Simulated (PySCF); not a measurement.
`[H]/N=C\[SiH2]/C=N/C`. The calculation used PBE0-D3(BJ)/def2-SVP geometry optimisation, gas phase in PySCF.

```
atom  x, y, z in Å
C1    -2.7415    0.2208    0.1340
N2    -1.4302   -0.1002   -0.3525
C3    -0.5470    0.8112   -0.4051
Si4    1.1990    0.3730   -0.9781
C5     2.2913    0.1031    0.5572
N6     3.3381    0.7532    0.8760
H7    -3.4855   -0.0288   -0.6401
H8    -2.9729   -0.4216    0.9992
H9    -2.8658    1.2823    0.4280
H10   -0.7796    1.8504   -0.0720
H11    1.8075    1.5093   -1.7412
H12    1.1491   -0.8618   -1.8114
H13    1.9774   -0.6952    1.2591
H14    3.5497    1.4701    0.1696
```

(1) What is the longest distance between nuclei?

(2) Work out the bond lengths C1–H7, C1–H8, C3–H10, Si4–C5, Si4–H11, Si4–H12, C5=N6, C5–H13 in pm.

(3) How far apart are these pairs, which share no bond: C1···Si4, C3···C5, H8···H14, H12···H13?

(4) What is the repulsion energy of the bare nuclei, Σ ZA·ZB/RAB?

(5) Give the dihedral angles H9–C1–N2–C3, C3–Si4–C5–H13, C1–N2–C3–H10.

(6) What are the angles N2–C1–H8, H8–C1–H9, H7–C1–H8, C1–N2–C3, N2–C3–Si4, Si4–C5–H13, Si4–C5–N6?

(7) How far are the heavy atoms from their best plane (unweighted least squares)?

(8) Where is the centre of mass (commonest isotopes), and what is the radius of gyration?

(9) Write the matrix of distances between heavy atoms (Å, lower triangle).

Results:

(1) H7···H14, 7.24 Å; the next longest distance is 7.03 Å.

(2) For C1–H7 the difference vector is (-0.7440, -0.2496, -0.7741) Å, of length 1.1023 Å. C1–H7 110.2; C1–H8 110.2; C3–H10 111.6; Si4–C5 190.3; Si4–H11 149.8; Si4–H12 149.1; C5=N6 127.3; C5–H13 110.8 pm.

(3) C1···Si4 4.097 Å (3 bonds apart); C3···C5 3.080 Å (2 bonds apart); H8···H14 6.842 Å (7 bonds apart); H12···H13 3.185 Å (3 bonds apart).

(4) 263.62 Eh over 91 pairs, with full nuclear charges and distances in bohr; the largest single term is 23.53 Eh (C3 with Si4).

(5) H9–C1–N2–C3 0° (synperiplanar); C3–Si4–C5–H13 59° (synclinal); C1–N2–C3–H10 0° (synperiplanar). Dihedral signs follow IUPAC: positive where, seen along the central bond, the front bond turns clockwise onto the rear one.

(6) From the scalar product of the two bond vectors; for N2–C1–H8 it is -0.5181 Å² over 1.4350 × 1.1022 Å², cos θ = -0.3276. N2–C1–H8 109.1°; H8–C1–H9 109.1°; H7–C1–H8 106.1°; C1–N2–C3 119.3°; N2–C3–Si4 119.3°; Si4–C5–H13 116.8°; Si4–C5–N6 127.0°.

(7) 0.307 Å rms; C1 0.06, N2 0.36, C3 0.49, Si4 0.08, C5 0.36, N6 0.24 Å (magnitudes).

(8) Mass 100.046 u; centre at (0.466, 0.373, -0.180) Å; Rg = √(Σ m r²/M) = 2.191 Å. As Ia + Ib + Ic = 2 Σ m r², the three principal moments sum to 960.8 u·Å².

(9) 
```
C1    0.000
N2    1.435  0.000
C3    2.336  1.270  0.000
Si4   4.097  2.744  1.889  0.000
C5    5.052  3.836  3.080  1.903  0.000
N6    6.148  4.997  4.091  2.856  1.273  0.000
```

Not checked by PBE0-D3(BJ)/def2-SVP frequencies. One conformer, not necessarily the lowest.

Timing: the PBE0-D3(BJ)/def2-SVP geometry optimisation behind this (14 atoms in its input) took 24 s on one thread of Arm Neoverse V2, with a peak memory of 0.52 GiB. The host was shared, so the time is rough.
